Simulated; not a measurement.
All-electron atom: Md90+ in [Ne] 3s1. Calculated with a radial shooting solver on a logarithmic mesh with Libxc functionals: scalar-relativistic Kohn-Sham, LDA (Slater exchange, VWN5 correlation), spin-polarised, spherical densities, finite nucleus; open shells are filled with parallel spins first (spin-orbit coupling, left out, can overturn this in heavy ions); Fermi nuclear charge, rms radius 5.89 fm (estimated from 0.836 A^(1/3) + 0.57 fm).

Normalised radial functions P(r) = r R(r), r in bohr:

r,2p up,2p down
0.00116,0.0722,0.0723
0.001429,0.0999,0.0999
0.001759,0.1379,0.1379
0.002183,0.1923,0.1924
0.002688,0.2643,0.2644
0.003336,0.3665,0.3665
0.004107,0.4995,0.4996
0.005097,0.6844,0.6845
0.006275,0.9188,0.9190
0.007726,1.2200,1.2202
0.009589,1.6130,1.6133
0.01181,2.0715,2.0719
0.01465,2.6206,2.6211
0.01804,3.1897,3.1902
0.02221,3.7424,3.7429
0.02757,4.2092,4.2098
0.03394,4.4490,4.4497
0.04212,4.3748,4.3754
0.05186,3.9402,3.9407
0.06386,3.1885,3.1885
0.07925,2.2253,2.2245
0.09758,1.3328,1.3313
0.1211,0.6320,0.6304
0.1491,0.2388,0.2379
0.1851,0.0626,0.0623
0.2278,0.0117,0.0116
0.2805,0.0014,0.0014
0.3482,0.0001,0.0001

2p up: eigenvalue -32060 eV, 0 radial nodes, <r> = 0.0468 bohr, 90 % of the charge inside 0.0765 bohr. 2p down: eigenvalue -32052 eV, 0 radial nodes, <r> = 0.0467 bohr, 90 % of the charge inside 0.0764 bohr.

The calculation behind this took 0.09 s (wall time) on one thread (processor not recorded).
